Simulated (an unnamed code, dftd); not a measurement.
Species: SiH$_{3}$S, charge 0, doublet. SiH3S (SMILES [SiH3][S], doublet).
B3LYP-D3(BJ)/def2-TZVP minimum from the unnamed code:
```
Si
H 1 1.4801
H 1 1.4801 2 109.34
H 1 1.4849 2 109.69 3 -120.32
S 1 2.1316 2 112.07 3 124.88
```
Charge 0, spin multiplicity 2.

Wanted: enthalpy of formation at 298 K (by atomisation, with harmonic B3LYP-D3(BJ) thermal terms and the atoms' measured values of the G2/97 table; no spin-orbit terms), in kJ/mol. Radicals and triplets start from unrestricted determinants; spin-orbit coupling is neglected. Cores are frozen in correlated methods. Rows without X2C or -DK are non-relativistic. CBS(X,Y): correlation extrapolated as X^-3, Hartree-Fock from the larger set. A bracket is a step between two methods taken in the basis named. The functionals are non-relativistic, so their misses hold any scalar relativity. Double hybrids freeze cores in their MP2 part. '+ core + X2C': CCSD(T) terms for core correlation (cc-pwCVTZ, 1s frozen past Ne) and scalar relativity (cc-pVTZ-DK). For partners of very few electrons the exact lower level stands in for a higher one.

| level | program | enthalpy of formation at 298 K (kJ/mol) | difference against the last row |
|---|---|---|---|
| HF/cc-pV(Q+d)Z | unnamed code | 428.3 | 311.1 |
| r2SCAN-D4/def2-TZVPD | unnamed code + dftd4 | 110.3 | -6.9 |
| B3LYP-D3(BJ)/def2-TZVPD | unnamed code + dftd3 | 113.4 | -3.8 |
| PBE0-D3(BJ)/def2-TZVPD | unnamed code + dftd3 | 132.2 | 15.0 |
| PBE0/def2-TZVPD | unnamed code | 139.6 | 22.4 |
| r2SCANh-D4/def2-TZVPD | unnamed code + dftd4 | 114.8 | -2.4 |
| CAM-B3LYP-D3(BJ)/def2-TZVPD | unnamed code + dftd3 | 115.2 | -2.0 |
| CAM-B3LYP-D4/def2-TZVPD | unnamed code + dftd4 | 115.8 | -1.4 |
| CAM-B3LYP/def2-TZVPD | unnamed code | 122.3 | 5.1 |
| B2PLYP/def2-TZVPD | unnamed code | 144.4 | 27.2 |
| CCSD/cc-pV(Q+d)Z | unnamed code | 143.9 | 26.7 |
| CCSDT(Q)/cc-pV(D+d)Z | unnamed code | 230.4 | 113.2 |
| CCSDT(Q)/cc-pV(T+d)Z | unnamed code | 158.5 | 41.3 |
| CCSD(T)/CBS(cc-pV(T+d)Z,cc-pV(Q+d)Z) + [CCSDT(Q) - CCSD(T)]/cc-pV(D+d)Z + core + X2C | unnamed code | 116.4 | -0.8 |
| CCSD(T)/CBS(cc-pV(T+d)Z,cc-pV(Q+d)Z) + [CCSDT(Q) - CCSD(T)]/cc-pV(T+d)Z + core + X2C | unnamed code | 117.2 | 0.0 |
